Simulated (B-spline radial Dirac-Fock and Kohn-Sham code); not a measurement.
# Two-hole binding energies of Db⁵⁺

System: Db⁵⁺ in the configuration 1s2 2s2 2p6 3s2 3p6 3d10 4s2 4p6 4d10 4f14 5s2 5p6 5d10 5f14 6s2 6p6 (predicted ground configuration).

Model: ΔSCF Dirac-Fock with Breit, self-energy and vacuum polarisation, finite nucleus, configuration average. Program: an atomic code on a B-spline grid. U is the two-hole binding energy less the two single-hole energies, the effective repulsion of the holes after relaxation. Each two-hole energy is an average over J within one jj subconfiguration.

| holes | E(a) (eV) | E(b) (eV) | E(ab) (eV) | U (eV) |
| --- | --- | --- | --- | --- |
| 1s⁻¹ 2p3/2⁻¹ | 160787.5 | 23453.7 | 184776.2 | 535.0 |
| 2p1/2⁻² | 30929.4 | 30929.4 | 62432.4 | 573.6 |
| 2p1/2⁻¹ 3p3/2⁻¹ | 30929.4 | 6256.4 | 37345.1 | 159.3 |
| 2p1/2⁻¹ 3d5/2⁻¹ | 30929.4 | 5216.2 | 36307.8 | 162.2 |
| 2p3/2⁻¹ 3p1/2⁻¹ | 23453.7 | 8050.0 | ? | ? |
| 2p3/2⁻¹ 3d5/2⁻¹ | 23453.7 | 5216.2 | 28824.8 | 155.0 |
| 3p3/2⁻² | 6256.4 | 6256.4 | 12616.5 | 103.6 |
| 3d3/2⁻¹ 3d5/2⁻¹ | 5543.1 | 5216.2 | 10883.3 | 124.1 |
| 3d5/2⁻² | 5216.2 | 5216.2 | 10551.9 | 119.6 |
| 5p1/2⁻² | 540.2 | 540.2 | 1110.2 | 29.8 |
| 5p1/2⁻¹ 5p3/2⁻¹ | 540.2 | 407.2 | 973.6 | 26.2 |
| 5p3/2⁻² | 407.2 | 407.2 | 840.3 | 25.8 |
| 5d3/2⁻² | 266.8 | 266.8 | 558.2 | 24.6 |
| 5d3/2⁻¹ 5d5/2⁻¹ | 266.8 | 247.1 | 538.7 | 24.8 |

Q: Give the missing two-hole energy and U.

A: E(ab) = 31683.3 eV and U = 179.6 eV.

Values without a named source are computed, but for edge energies of neutral atoms, which are taken from tables.
